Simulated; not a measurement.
The multiplicity was assumed; other spin states weren't computed. def2 core potentials replace the inner electrons of Nb.

Cartesian coordinates (Å):
```xyz
17

Nb     0.0196     0.0159    -0.0061
Si    -2.2922     0.7883     1.4332
Si     1.0078     2.3755    -1.2636
Si     0.9363    -0.9414    -2.3842
Si    -1.5544    -1.3372    -1.9287
Si    -1.1656     2.4627    -0.1410
Si     2.5571     0.4767    -1.2202
Si    -2.6453     0.6415    -0.9870
Si    -1.9786    -1.6022     0.5798
Si     0.2733    -2.3429     1.5381
Si    -0.6522     1.0129    -2.4427
Si     2.1878    -1.6215    -0.0113
Si     0.1381    -2.7571    -0.8727
Si    -0.0167     1.8340     2.0123
Si     2.1251     1.7518     0.8244
Si     1.7262    -0.3066     2.0892
Si    -0.6662    -0.4505     2.7804
```
Charge +1, spin multiplicity 1.

Question: Give the total energy, LUMO, vertical electron affinity (Delta-SCF), HOMO, HOMO–LUMO gap and vertical ionisation energy (Delta-SCF) at the level the program with PBE-D3(BJ)/def2-SVPD // PBE-D3(BJ)/def2-SVP.

Answer: 
The total energy is -127493.71 eV and the LUMO is -7.04 eV. The vertical electron affinity (Delta-SCF) is 5.35 eV and the HOMO comes out as -9.57 eV. The HOMO–LUMO gap comes out as 2.53 eV and the vertical ionisation energy (Delta-SCF) is 11.29 eV.
